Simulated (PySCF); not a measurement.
Al(Cl)(OH)(OSiH3) (AlClH₄O₂Si), SMILES [OH][Al]([Cl])[O][SiH3]. Atoms are numbered in the order given.

```xyz
9

Al     0.4485     0.6672     0.0000
Cl    -1.2588     1.8614     0.0000
O      1.9403     1.4540     0.0000
H      2.7949     1.0208     0.0000
O      0.3077    -1.0115     0.0000
Si    -0.2755    -2.5551     0.0000
H      0.2084    -3.2758    -1.2154
H      0.2084    -3.2758     1.2154
H     -1.7696    -2.5550     0.0000
```
Charge 0, spin multiplicity 1.

The structure is a stationary point at PBE0-D3(BJ)/def2-SVP. The structure was generated by enumeration; whether it is a known compound was not checked. The values are those of a single conformer.

Method: PBE/def2-TZVP (PySCF).

ESP charges are fitted to the potential on shells at 1.4 to 2.0 van der Waals radii. Atomic charges (e):

| atom | meta-Löwdin | IAO | Mulliken | ESP fit | Löwdin |
|---|---|---|---|---|---|
| Al1 | 1.12 | 1.21 | 0.51 | 0.99 | -0.46 |
| Cl2 | -0.31 | -0.34 | -0.23 | -0.26 | 0.33 |
| O3 | -0.75 | -0.80 | -0.48 | -0.79 | -0.09 |
| H4 | 0.36 | 0.37 | 0.31 | 0.43 | 0.18 |
| O5 | -0.82 | -0.88 | -0.23 | -0.51 | 0.03 |
| Si6 | 0.70 | 0.83 | 0.22 | 0.31 | 0.14 |
| H7 | -0.10 | -0.13 | -0.04 | -0.05 | -0.04 |
| H8 | -0.10 | -0.13 | -0.04 | -0.05 | -0.04 |
| H9 | -0.10 | -0.14 | -0.03 | -0.07 | -0.04 |
